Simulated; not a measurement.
`FC(F)(F)C1=CC(C(F)(F)F)=[O+][In-]([F])([F])[O]1` + `C[CH2][Zn][F]` → `C[CH2][In]([F])[F]` + `[F][Zn-]1[O]C(C(F)(F)F)=CC(C(F)(F)F)=[O+]1`  (redistribution)

Computed with an electronic-structure code on PBE0-D4/def2-TZVP structures; ΔE is electronic, products minus reactants. CCSD(T)/CBS is the MP2 limit (def2-TZVPP, def2-QZVPP) plus CCSD(T) − MP2 in def2-TZVPP, frozen cores. Functionals use def2-TZVPP. B3LYP here is the variant with VWN-RPA as its local correlation; programs differ in this. Elements past krypton have def2 core potentials. For In outer-core shells are correlated without core-valence functions, which leaves a few kJ/mol of doubt a bond. Scalar relativity is left out up to krypton. One conformer a species, not always the lowest.

`FC(F)(F)C1=CC(C(F)(F)F)=[O+][In-]([F])([F])[O]1`:

Z-matrix (Å, degrees):
```
C
F 1 1.328
F 1 1.330 2 108.3
F 1 1.329 2 108.7 3 -117.5
C 1 1.540 2 109.6 3 122.8
C 5 1.390 1 118.7 2 -120.5
O 5 1.258 1 112.5 2 59.5
C 6 1.390 5 123.6 1 -180.0
H 6 1.078 5 118.2 1 0.0
In 7 2.109 5 125.6 1 -180.0
O 8 1.258 6 128.8 5 -0.0
C 8 1.541 6 118.7 5 180.0
F 10 1.924 7 109.5 5 109.7
F 10 1.924 7 109.5 5 -109.8
F 12 1.328 8 109.6 6 120.5
F 12 1.330 8 112.3 6 0.0
F 12 1.329 8 109.6 6 -120.4
```

`C[CH2][Zn][F]`:

Cartesian coordinates in Å:
```
C 0.088 0.386 -1.083
C -0.176 0.451 0.419
Zn 0.060 -1.211 1.368
F 0.275 -2.724 2.235
H -0.577 -0.320 -1.587
H -0.066 1.363 -1.552
H 1.112 0.080 -1.307
H 0.482 1.186 0.893
H -1.198 0.789 0.615
```

`C[CH2][In]([F])[F]`:

Z-matrix (Å, degrees):
```
C
C 1 1.520
H 1 1.091 2 112.1
H 1 1.091 2 112.1 3 -120.8
H 1 1.094 2 110.2 3 119.6
In 2 2.137 1 114.1 3 60.4
H 2 1.092 1 112.1 3 -59.5
H 2 1.092 1 112.1 3 -179.7
F 6 1.945 2 128.6 1 -179.2
F 6 1.948 2 125.0 1 0.8
```

`[F][Zn-]1[O]C(C(F)(F)F)=CC(C(F)(F)F)=[O+]1`:

Cartesian coordinates in Å:
```
F -2.189 -1.416 3.530
Zn -1.311 -0.849 2.115
O -1.139 0.892 1.276
C -0.451 1.106 0.246
C -0.488 2.576 -0.207
F -1.742 2.934 -0.467
F 0.240 2.786 -1.301
F -0.017 3.356 0.762
C 0.302 0.195 -0.488
C 0.384 -1.149 -0.140
C 1.241 -2.089 -1.007
F 1.817 -1.454 -2.026
F 0.480 -3.061 -1.500
F 2.198 -2.636 -0.264
O -0.165 -1.735 0.826
H 0.839 0.543 -1.355
```

(1) Is it downhill or uphill in electronic energy at CCSD(T)/CBS, and by how much? (An estimate is asked.)

(2) What do these levels give: LDA (SPW92), PBE-D4, BLYP-D4, r2SCAN-D4, r2SCANh-D4, BHLYP-D4, ωB97X-V, BLYP, B3LYP, MP2/def2-TZVPP, HF/CBS(def2), CCSD/CBS(def2)? (An estimate is asked.)

Largest T1 diagnostic among the species: 0.016.

## Answers

(1) Computed: Downhill: ΔE = -16.0 kJ/mol.

(2) Computed: LDA (SPW92) -13.0, PBE-D4 -9.5, BLYP-D4 -9.9, r2SCAN-D4 -11.4, r2SCANh-D4 -14.0, BHLYP-D4 -20.1, ωB97X-V -13.0, BLYP -11.9, B3LYP -16.5, MP2/def2-TZVPP -11.2, HF/CBS(def2) -34.7, CCSD/CBS(def2) -19.5 kJ/mol.

From BLYP to BHLYP (50 % exact exchange), in def2-TZVPP and without D4, ΔE moves by −10.3 kJ/mol. In def2-TZVPP, CCSD(T) changes the Hartree–Fock value by +14.7 kJ/mol (the triples alone add +3.4 kJ/mol) and MP2 changes it by +19.3 kJ/mol.

Wall times of runs on species here (9 to 17 atoms): BLYP-D4/def2-TZVPP single point (4 runs), 1.8 to 3.2 s each on 4 to 11 threads, plus one NVIDIA H100 GPU for 2 of the runs; PBE0-D4/def2-TZVPP single point (4 runs), 2.8 to 3.6 s each on 4 to 11 threads, plus one NVIDIA H100 GPU for 2 of the runs; r2SCANh-D4/def2-TZVPP single point (4 runs), 3.5 to 5.5 s each on 4 to 11 threads, plus one NVIDIA H100 GPU for 2 of the runs; wB97X-V/def2-TZVPP single point (4 runs), 4.2 to 8.5 s each on 4 to 11 threads, plus one NVIDIA H100 GPU for 2 of the runs; PBE0-D4/def2-TZVP relaxation (4 runs), 16 to 77 s each on 4 to 11 threads, plus one NVIDIA H100 GPU for 2 of the runs; CCSD(T)/def2-TZVPP single point (2 runs), 1.9 to 4.4 min each on 4 to 11 threads, plus one NVIDIA H100 GPU for one of the runs. They ran on AMD EPYC 7R13 or Arm Neoverse V1 (where recorded). Some hosts were shared, so the times are rough. The program was a development build.
